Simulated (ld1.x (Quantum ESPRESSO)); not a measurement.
# zirconium (Zr): RRKJ pseudisation with PBE, scalar-relativistic reference atom.

```
Element                 : zirconium
Generator               : ld1.x (Quantum ESPRESSO) 7.5
Type                    : norm-conserving RRKJ (Kleinman–Bylander form)
Functional              : PBE
Relativity              : scalar-relativistic
Frozen core             : [Ar] 3d10 4s2
Valence charge          : 10
Reference configuration : 4p6 4d2 5s0 5p0 (charge +2)
Partial waves           : 5s (bound, empty): rc 2.25 bohr; 4p (bound): rc 2.10 bohr; 4f channel at 0.15 Ry: rc 2.40 bohr; 4d (bound): rc 1.90 bohr
Local potential         : the d channel
Core correction         : none
```

All-electron outer shells of the reference configuration (PBE, scalar-relativistic, ld1.x):

```json
{"shell": "4s", "level (eV)": "-68.99", "outermost node (bohr)": "0.55", "outermost maximum (bohr)": "1.08"}
{"shell": "4p", "level (eV)": "-46.92", "outermost node (bohr)": "0.56", "outermost maximum (bohr)": "1.17"}
{"shell": "4d", "level (eV)": "-17.30", "outermost node (bohr)": "0.58", "outermost maximum (bohr)": "1.57"}
{"shell": "5s", "level (eV)": "-16.04", "outermost node (bohr)": "1.45", "outermost maximum (bohr)": "2.85"}
{"shell": "5p", "level (eV)": "-11.67", "outermost node (bohr)": "1.66", "outermost maximum (bohr)": "3.44"}
```

(1) Does the generator finish with these settings?

Results:

(1) No. ld1.x (Quantum ESPRESSO) 7.5 stopped with "compute_chi: n is too large": the Bessel-function wave could not be built (negative determinant in compute_phi), and the routine for χ then failed on it.

Run time: the calculation behind this lasted 0.13 s of wall time on one thread (processor not recorded).
